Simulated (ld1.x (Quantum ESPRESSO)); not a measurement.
**Reading a pseudo-wave (einsteinium (Es))**

Columns: radius, all-electron u(r) and pseudo u(r) of the 7s shell (level -4.78 eV) of einsteinium in the configuration [Rn] 5f10 6d1 7s2 7p0; PBE, scalar-relativistic, TM semilocal scheme, ld1.x (Quantum ESPRESSO) 7.5.

```csv
r (bohr),all-electron,pseudo
0.208,-0.1218,0.0266
0.415,0.1566,0.0527
0.622,0.0462,0.0783
0.830,-0.2025,0.1039
1.038,-0.2758,0.1304
1.245,-0.1965,0.1605
1.453,-0.0458,0.1986
1.660,0.1169,0.2491
1.868,0.2637,0.3156
2.075,0.3818,0.3938
2.282,0.4701,0.4710
2.490,0.5317,0.5317
2.698,0.5703,0.5703
2.905,0.5900,0.5900
3.113,0.5950,0.5950
3.320,0.5887,0.5887
3.528,0.5735,0.5735
3.735,0.5520,0.5520
3.943,0.5258,0.5258
4.150,0.4966,0.4966
4.358,0.4654,0.4654
4.565,0.4337,0.4337
4.773,0.4018,0.4018
4.980,0.3707,0.3707
5.188,0.3405,0.3405
5.395,0.3119,0.3119
```

(1) How many radial nodes do the two functions have?

(2) At about which radius was the pseudo-wave matched?

(3) Where does each function peak?

(4) Is the pseudo-wave norm-conserving?

## Answers

(1) The all-electron 7s function has n − l − 1 = 6 (the table is too coarse to show those close to the nucleus); the pseudo-wave has 0, since the states of the same l below it are removed with the core.

(2) 2.55 bohr, where the columns begin to agree (steps of 0.21 bohr).

(3) Outermost all-electron maximum near 3.11 bohr, pseudo maximum near 3.11 bohr (to the table’s step).

(4) Yes: the TM semilocal scheme keeps the norm inside the radius equal to the all-electron one, which fixes the energy derivative of the logarithmic derivative at the level.

Cost: the calculation behind this took 2.6 s (wall time) on one thread (processor not recorded).
